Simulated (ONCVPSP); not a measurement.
# What one change does to a pseudopotential (curium, ONCV)

- Element: Cm (Z = 96)
- Generator: ONCVPSP 4.0.1
- Type: optimised norm-conserving Vanderbilt (ONCV)
- Functional: PBE
- Relativity: scalar-relativistic
- Frozen core: [Xe] 4f14 5d10
- Valence charge: 18
- Reference configuration: 5f6 6s2 6p6 6d2 7s2
- Partial waves: 6s+7s: rc 1.95 bohr, ncon 4, nbas 8, qcut 5.5 1/bohr, 2 projectors; 6p: rc 2.60 bohr, ncon 3, nbas 8, qcut 4.5 1/bohr, 3 projectors, debl 1.5 Ha; 6d: rc 4.00 bohr, ncon 4, nbas 8, qcut 4.5 1/bohr, 2 projectors, debl 0.8 Ha; 5f: rc 1.00 bohr, ncon 4, nbas 7, qcut 11.8 1/bohr, 2 projectors, debl 1.4 Ha
- Local potential: polynomial inside 0.75 bohr (lpopt 5, dvloc0 1 Ha)
- Core correction: Teter function, fcfact 5, rcfact 1.1

All-electron outer shells of the reference configuration (PBE, scalar-relativistic, ld1.x):

```json
{"shell": "5d", "level (eV)": "-125.97", "outermost node (bohr)": "0.40", "outermost maximum (bohr)": "0.73"}
{"shell": "6s", "level (eV)": "-59.31", "outermost node (bohr)": "0.71", "outermost maximum (bohr)": "1.22"}
{"shell": "6p", "level (eV)": "-28.36", "outermost node (bohr)": "0.81", "outermost maximum (bohr)": "1.47"}
{"shell": "5f", "level (eV)": "-10.59", "outermost node (bohr)": "0.40", "outermost maximum (bohr)": "0.90"}
{"shell": "7s", "level (eV)": "-4.94", "outermost node (bohr)": "1.58", "outermost maximum (bohr)": "3.15"}
{"shell": "6d", "level (eV)": "-2.87", "outermost node (bohr)": "0.97", "outermost maximum (bohr)": "2.14"}
```

Change: core correction Teter function, fcfact 5, rcfact 2.06.

Cutoffs: the cutoffs (Ha) at which the residual kinetic energy of the hardest occupied pseudo-wave falls to 1 and 0.1 mHa per electron; they do not see the model core or the augmentation charge, which bear on the density cutoff. Errors are all-electron minus pseudo energies relative to the spin-unpolarised reference configuration.

**Question.** Predict the effect on cutoff, ghosts and configuration errors.

**Answer.** The potential gets neither clearly harder nor softer (95 Ha and 190 Ha → 95 Ha and 190 Ha); both files keep a bound ghost (d, p, s); of the 4 tests that both files solve, the error grows in 4 and shrinks in 0 by more than 15 % and 0.3 meV (median size 111.0 → 268.2 meV). A model core, the more so a compact one, raises the density cutoff, which this test does not measure.

```tsv
quantity	base	changed
cutoff, loose	95 Ha	95 Ha
cutoff, tight	190 Ha	190 Ha
bound ghosts	s, p, d	s, p, d
GHOST(+) flags under 300 eV	s at 22.0 eV, p at 173.5 eV	s at 22.0 eV, p at 173.5 eV
error for 5f7 6s2 6p6 6d1 7s2, meV [ΔE -6.30 eV]	-116	-144
error for 5f7 6s2 6p6 6d1 7s1, meV [ΔE 0.84 eV]	-106	-180
error for 5f7 6s2 6p6 6d1 7s0, meV [ΔE 13.67 eV]	-97	-356
error for 5f8 6s2 6p6 6d1 7s0, meV [ΔE -0.72 eV]	-170	-359
s: phases at 1.98 bohr within 0.05 rad from the reference energy up to (Ha; the scan ends near 5)	0.7	0.7
p: phases at 2.64 bohr within 0.05 rad from the reference energy up to (Ha; the scan ends near 5)	4.8	4.8
d: phases at 4.06 bohr within 0.05 rad from the reference energy up to (Ha; the scan ends near 5)	2.0	2.0
f: phases at 1.01 bohr within 0.05 rad from the reference energy up to (Ha; the scan ends near 5)	to the end of the scan	to the end of the scan
rms error of d²Exc/dni dnj with the model core, mHa	2.49	4.87
```

 A true bound ghost makes a file unfit for plane-wave use even where its test errors are small: the radial tests pick states by their node count and pass the ghost by.

Cost: of two timed runs behind this, the shorter needed 9.8 s of wall time and the longer 10 s, on one thread (processor not recorded).
